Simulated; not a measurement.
C2H8OSi, singlet: at the start structure of a reaction step.

The input file, in.yaml:

```yaml
crystal:
  periodic: [false, false, false]
  atoms:
    - {symbol: Si, position_ang: [-0.483151, -0.219390, 0.099579]}
    - {symbol: O, position_ang: [-0.513656, -1.795630, -0.406023]}
    - {symbol: H, position_ang: [-1.772033, 0.113611, 0.780102]}
    - {symbol: C, position_ang: [0.905668, 0.081478, 1.309594]}
    - {symbol: C, position_ang: [-0.287991, 0.801143, -1.440496]}
    - {symbol: H, position_ang: [-0.698230, -2.468108, 0.249832]}
    - {symbol: H, position_ang: [0.916042, 1.127015, 1.630977]}
    - {symbol: H, position_ang: [1.875126, -0.144570, 0.857850]}
    - {symbol: H, position_ang: [0.797205, -0.536635, 2.204927]}
    - {symbol: H, position_ang: [-0.273486, 1.867608, -1.201173]}
    - {symbol: H, position_ang: [0.646320, 0.554223, -1.951153]}
    - {symbol: H, position_ang: [-1.111813, 0.619155, -2.134018]}
basis:
  gaussian: {orbitals: STO-3G}
hamiltonian: {xc: pbe, dispersion: d4}
```

Launched with

```bash
dft run in.yaml --threads 4 --pin off --events-out ev --progress --plain --max-ram 9574MiB
```

Output of the program:

```
Functional definition: PBE
  name "PBE"
  cite "Perdew, Burke & Ernzerhof, Phys. Rev. Lett. 77, 3865 (1996) doi:10.1103/PhysRevLett.77.3865"
  parent pbe
  parameter kappa = 0.804
  parameter beta = 0.06672455060314922
  exchange = pbe_x(kappa = kappa, mu = beta*pi^2/3)
  correlation = pbe_c(beta = beta)
419 factors; integrals over basis functions are off by at most 4.1e-5 eV
mean field evaluation 1: about -11972.5901 eV, gradient 2.5e1 eV
mean field evaluation 2: about -11971.2094 eV, gradient 3.4e1 eV
mean field evaluation 4: about -11974.5457 eV, gradient 1.3e0 eV
mean field evaluation 8: about -11974.4511 eV, gradient 1.5e-2 eV
mean field -11974.45113492 eV, -440.0529626338 hartree, gradient 7.1e-5 eV, S^2 0.000000; 0 other end points of the search recorded, 0 dependent functions left out
reference -11974.45116022 eV, -440.0529635635 hartree; 21, 21 occupied and 11, 11 virtual orbitals, 419 factors
Total energy: -11974.66283466 eV, -440.0607424559 hartree
```

Hardware: 4 CPU threads of an Arm Neoverse V1, shared host. Wall time about 0.4 s.
